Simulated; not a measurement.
Values are calculated unless marked as measured or tabulated.
Rn III, configuration [Hg] 6p4 (the NIST ground configuration). Code: a radial shooting solver on a logarithmic mesh with Libxc functionals. Model: Dirac Kohn-Sham, LDA (Slater exchange, Perdew-Wang correlation), spin-unpolarised, spherical densities, point nucleus; open shells fill j = l - 1/2 first. Some entries of the table are withheld. Estimate them.

orbital  occ.  eigenvalue (eV)  r(max) (bohr)
1s1/2       2        -98399.95       0.009120
2s1/2       2        -17917.72        0.05366
2p1/2       2              (1)        0.03890
2p3/2       4              (2)        0.04709
3s1/2       2        -4407.740         0.1511
3p1/2       2        -4100.769         0.1404
3p3/2       4        -3479.136         0.1569
3d3/2       4        -2980.714            (3)
3d5/2       6        -2850.523            (4)
4s1/2       2        -1064.542         0.3380
4p1/2       2        -929.4417         0.3347
4p3/2       4        -772.9210         0.3676
4d3/2       4        -554.2969         0.3570
4d5/2       6        -525.1445         0.3668
4f5/2       6        -239.4322         0.3182
4f7/2       8        -232.3862         0.3226
5s1/2       2        -220.3601         0.7200
5p1/2       2        -171.2799         0.7480
5p3/2       4        -138.2812         0.8225
5d3/2       4         -68.0472         0.9205
5d5/2       6         -63.5821         0.9478
6s1/2       2         -40.3196          1.629
6p1/2       2         -28.1338          1.830
6p3/2       2         -23.7231          2.048

Answer. 
(1) 2p1/2 eigenvalue (eV): -17240.59
(2) 2p3/2 eigenvalue (eV): -14491.73
(3) 3d3/2 r(max) (bohr): 0.1212
(4) 3d5/2 r(max) (bohr): 0.1257

Run time: the calculation behind this took 0.25 s of wall time on one thread (processor not recorded).
